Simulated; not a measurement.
`C[SiH](Cl)[SiH2]F` + `NBO` → `NBO[SiH2]F` + `C[SiH2]Cl`  (cleavage of the Si–Si bond)

Gas-phase electronic energies from the program, PBE0-D4/def2-TZVP geometries. CBS: MP2 limit from def2 TZ/QZ plus the TZ coupled-cluster correction, frozen cores. This one scheme is used for every species. Functionals use def2-TZVPP. B3LYP here is the variant with VWN-RPA as its local correlation; programs differ in this. One conformer a species, not always the lowest.

`C[SiH](Cl)[SiH2]F`:

Z-matrix (Å, degrees):
```
C
Si 1 1.861
H 1 1.094 2 109.8
H 1 1.092 2 110.9 3 119.8
H 1 1.092 2 110.6 3 -119.6
Cl 2 2.073 1 109.7 3 -179.6
Si 2 2.345 1 113.7 3 -64.0
H 2 1.486 1 110.7 3 62.7
F 7 1.609 2 110.1 1 59.0
H 7 1.485 2 111.3 1 178.8
H 7 1.487 2 110.2 1 -59.7
```

`NBO`:

```xyz
7

N    -0.656    0.454   -0.711
B     0.029   -0.300    0.245
O     1.281    0.106    0.631
H    -0.267    1.283   -1.128
H    -1.572    0.213   -1.037
H    -0.482   -1.283    0.711
H     1.667   -0.473    1.288
```

`NBO[SiH2]F`:

```xyz
10

N     2.101   -0.419   -0.200
B     0.794   -0.058   -0.513
O    -0.185   -0.187    0.447
Si   -1.759    0.217    0.469
F    -1.925    1.658    1.129
H     2.855   -0.348   -0.859
H     2.367   -0.764    0.707
H     0.529    0.353   -1.609
H    -2.308    0.295   -0.903
H    -2.470   -0.747    1.332
```

`C[SiH2]Cl`:

```xyz
8

C    -0.443   -0.473    0.775
Si    0.388    0.506   -0.565
Cl    0.487   -0.622   -2.288
H    -0.497    0.119    1.693
H     0.114   -1.388    0.988
H    -1.458   -0.747    0.482
H     1.779    0.866   -0.195
H    -0.371    1.739   -0.890
```

```
             level  ΔE (kJ/mol)  difference from CCSD(T)/CBS
         r2SCAN-D4       -121.4                          5.9
           ωB97X-V       -122.9                          4.4
           ωB97M-V       -128.9                         -1.6
            B2PLYP       -131.8                         -4.5
            r2SCAN       -122.1                          5.2
             B3LYP       -126.9                          0.4
     HF/def2-TZVPP       -152.7                        -25.4
   CCSD/def2-TZVPP       -132.5                         -5.2
    MP2/def2-QZVPP       -134.6                         -7.3
SCS-MP2/def2-QZVPP       -137.8                        -10.5
       CCSD(T)/CBS       -127.3                            0
```

Largest T1 diagnostic among the species: 0.012.

The D4 term adds +4.1 kJ/mol with B3LYP and +2.4 kJ/mol with PBE0; it sums over pairs of atoms, weighted by their polarisabilities, and B3LYP, whose exchange is more repulsive, gets the larger term. From PBE to PBE0 (25 % exact exchange), in def2-TZVPP and without D4, ΔE moves by −9.3 kJ/mol. In def2-TZVPP, CCSD(T) changes the Hartree–Fock value by +23.4 kJ/mol (the triples alone add +3.2 kJ/mol) and MP2 changes it by +17.7 kJ/mol.

CCSD(T)/CBS has its own doubt, a few kJ/mol and more with outer-core shells, so smaller differences from it don't rank the levels.

Wall-clock times of runs on species here (7 to 11 atoms): PBE0-D4/def2-TZVPP single point (4 runs), 1.8 to 4.8 s each on 2 to 4 threads; CCSD(T)/def2-QZVPP single point, 6.5 s on one NVIDIA H100 GPU, with 2 threads; B97M-V/def2-TZVPP single point (3 runs), 3.8 to 13 s each on 2 to 4 threads; wB97M-V/def2-TZVPP single point (4 runs), 5 to 16 s each on 2 to 4 threads; PBE0-D4/def2-TZVP relaxation (4 runs), 15 to 37 s each on 2 to 4 threads; CCSD(T)/def2-TZVPP single point (4 runs), 18 s to 3.8 min each on 2 to 4 threads. The processor was Arm Neoverse V1 (where recorded). Some hosts and some GPUs were shared, and the program was a development build.
